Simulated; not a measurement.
`C[CH](C)[GaH2]` and `CC(C)C#N` differ in one atom or group.

PBE0-D4/def2-TZVP geometries, multiplicity 1.

Scalar relativity is left out up to krypton.

```json
{"property": "LUMO energy (PBE/def2-TZVPP) / eV", "`C[CH](C)[GaH2]`": "-2.27"}
{"property": "HOMO energy (B3LYP/def2-TZVPP) / eV", "`C[CH](C)[GaH2]`": "-7.00"}
{"property": "HOMO energy (ωB97M-V/def2-TZVPP) / eV", "`C[CH](C)[GaH2]`": "-9.35"}
{"property": "size of the dipole moment (ωB97M-V/def2-TZVPP) / D", "`C[CH](C)[GaH2]`": "0.72"}
{"property": "LUMO energy (ωB97M-V/def2-TZVPP) / eV", "`C[CH](C)[GaH2]`": "0.20"}
{"property": "zero-point energy (PBE0-D4/def2-TZVP) / kJ/mol", "`C[CH](C)[GaH2]`": "276.9"}
```

**Question.** Give the same properties after the change, and the shifts. (Best estimate.)

**Answer.** Computed: 
| property | `CC(C)C#N` | shift |
| --- | --- | --- |
| LUMO energy (PBE/def2-TZVPP) / eV | -0.40 | 1.87 |
| HOMO energy (B3LYP/def2-TZVPP) / eV | -8.99 | -1.99 |
| HOMO energy (ωB97M-V/def2-TZVPP) / eV | -11.55 | -2.20 |
| size of the dipole moment (ωB97M-V/def2-TZVPP) / D | 4.11 | 3.39 |
| LUMO energy (ωB97M-V/def2-TZVPP) / eV | 2.06 | 1.86 |
| zero-point energy (PBE0-D4/def2-TZVP) / kJ/mol | 269.7 | -7.2 |

With PBE0 the HOMO falls by 2.04 eV and the LUMO rises by 1.97 eV, so the gap widens by about 4.01 eV. PBE moves the HOMO by -1.86 eV and ωB97M-V by -2.20 eV. The zero-point energy changes by -7.2 kJ/mol with -3 modes. Dipoles are sizes alone; their direction can turn.

B3LYP here is the variant with VWN-RPA as its local correlation; programs differ in this.

Positive LUMOs are unbound, so they and the gaps depend on the basis.

Wall-clock times of runs on species here (12 to 13 atoms): PBE0-D4/def2-TZVPP single point (2 runs), 1.8 to 3 s each; B97M-V/def2-TZVPP single point (2 runs), 4.3 to 9 s each; wB97M-V/def2-TZVPP single point (2 runs), 5.5 to 12 s each; PBE0-D4/def2-TZVP relaxation (2 runs), 11 s to 1.8 min each; PBE0-D4/def2-TZVP vibrational analysis (2 runs), 1.7 to 2.5 min each. They ran on 4 threads of Arm Neoverse V2 or Intel Xeon Platinum 8488C. The hosts were shared, so the times are rough. The program was a development build.
